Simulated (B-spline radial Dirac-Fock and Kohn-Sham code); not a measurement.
# Auger decay of the L1 hole in Cm³⁺

System: the Cm³⁺ ion, [Rn] 5f7, inside a Watson sphere of charge -3 and radius 2.2 Å (a model of the Madelung potential; inside it an electron's potential energy is raised by 19.6 eV).

Model: one-electron (LDA, Dirac) transition rates at Dirac-Fock energies. Program: a radial atomic solver. Kinetic energies are configuration averages from the vacuum level; the two-hole energies are estimated from single-hole states.

| transition | kinetic energy (eV) | width (meV) | share (%) |
| --- | --- | --- | --- |
| L1-L2N6 | 330.0 | 199 | 1.4 |
| L1-L2N7 | 344.9 | 267 | 1.9 |
| L1-L2O1 | 446.3 | 89.2 | 0.6 |
| L1-L3M3 | 576.3 | 431 | 3.1 |
| L1-L3M4 | 1173.2 | 3410 | 24.7 |
| L1-L3M5 | 1401.0 | 4090 | 29.7 |
| L1-L3N1 | 3796.8 | 252 | 1.8 |
| L1-L3N2 | 3976.8 | 101 | 0.7 |
| L1-L3N3 | 4280.9 | 117 | 0.8 |
| L1-L3N4 | 4567.7 | 544 | 3.9 |
| L1-L3N5 | 4624.6 | 635 | 4.6 |
| L1-L3N6 | 5011.7 | 341 | 2.5 |
| L1-L3N7 | 5026.8 | 405 | 2.9 |
| L1-L3O4 | 5394.1 | 108 | 0.8 |
| L1-L3O5 | 5405.9 | 124 | 0.9 |
| L1-M1M1 | 11723.7 | 85.6 | 0.6 |
| L1-M1M2 | 12137.0 | 181 | 1.3 |
| L1-M1M3 | 13245.1 | 251 | 1.8 |
| L1-M1M4 | 13845.8 | 182 | 1.3 |
| L1-M1M5 | 14063.2 | 212 | 1.5 |
| L1-M2M5 | 14454.6 | 91.5 | 0.7 |
| L1-M4M5 | 16170.7 | 284 | 2.1 |
| L1-M5M5 | 16390.0 | 72.2 | 0.5 |
| L1-M1N3 | 16911.2 | 66.1 | 0.5 |

Coster-Kronig rates are the weakest part of this model and often come out 1.5 to 2.5 times too large. The listed channels hold 91 % of the non-radiative rate. Summed by principal shells, of 13.8 eV in all: LLM 57.5 %, LLN 20.7 %, LMM 10.3 %, LLO 4.7 %, LMN 4.6 %, LMO 1.0 %.

Values without a named source are computed, but for edge energies of neutral atoms, which are taken from tables.
